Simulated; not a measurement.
Input:

Input:
```yaml
crystal:
  periodic: [false, false, false]
  atoms:
    - {symbol: Be, position_ang: [-0.90991514, -0.52635867, -0.69382244]}
    - {symbol: C, position_ang: [0.30786388, 0.17809004, 0.23475032]}
    - {symbol: H, position_ang: [0.86726306, -0.57499595, 0.80022571]}
    - {symbol: H, position_ang: [-0.10131557, 0.89286335, 0.95689965]}
    - {symbol: H, position_ang: [1.02652982, 0.71902706, -0.39033749]}
basis:
  gaussian:
    orbitals: def2-TZVPD
hamiltonian:
  xc: {name: B2GP-PLYP}
magnetization: {spin_polarized: true, initial_magnetization: 1}
correlation: {electrons: outside_noble_gas}
```

Q: What final total energy does it print?

A: -54.52820 Eh (B2GP-PLYP/def2-TZVPD). The basis has 86 functions.
